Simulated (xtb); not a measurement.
Input for xtb:
```
$ xtb mol.xyz --gfn 2 --uhf 1 --json

# file mol.xyz
3

O     -1.19502904    -0.51179322     0.02875724
S     -0.14028508     0.46479902     0.00071897
F      1.31164375    -0.37138205    -0.02684017
```

What does this run give for the total energy, partial charges in atom order, dipole moment?


```
Property                                            Result
-----------------------------  ---------------------------
total energy                                   -12.0164 Eh
partial charges in atom order  O1 -0.40, S2 0.69, F3 -0.29
dipole moment                                       2.66 D
```
